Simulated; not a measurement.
Reaction (cleavage of the B–B bond): `BB[SiH2]O` + `O[SiH3]` → `O[SiH2]BO[SiH3]` + BH₃

Gas-phase electronic energies from the program, PBE0-D4/def2-TZVP geometries. CCSD(T)/CBS is the MP2 limit (def2-TZVPP, def2-QZVPP) plus CCSD(T) − MP2 in def2-TZVPP, frozen cores. This one scheme is used for every species. Each species was taken in one conformer, which may not be the lowest. Close contacts that the SMILES don't draw, and that count in the energies: H···B 1.34 Å in `BB[SiH2]O`.

| level | ΔE (kJ/mol) |
| --- | --- |
| SCS-MP2/def2-QZVPP | -113.0 |
| HF/CBS(def2) | -197.4 |

Q: What does CCSD(T)/CBS give? (Estimate.)

A: The calculation gave: -95.8 kJ/mol. The listed levels differ from it by -17.2, -101.6 kJ/mol.

Largest T1 diagnostic among the species: 0.013.

From PBE to PBE0 (25 % exact exchange), in def2-TZVPP and without D4, ΔE moves by −15.5 kJ/mol. In def2-TZVPP, CCSD(T) changes the Hartree–Fock value by +92.8 kJ/mol (the triples alone add +13.5 kJ/mol) and MP2 changes it by +103.3 kJ/mol.

CCSD(T)/CBS has its own doubt, a few kJ/mol and more with outer-core shells, so smaller differences from it don't rank the levels.

Wall-clock times of runs on species here (4 to 12 atoms): PBE0-D4/def2-TZVPP single point (4 runs), 0.45 to 3.7 s each; CCSD(T)/def2-TZVPP single point (4 runs), 0.85 s to 3.8 min each. They ran on 2 to 4 threads of Arm Neoverse V1 or Arm Neoverse V2 (where recorded). Some hosts were shared, so the times are rough. The program was a development build.
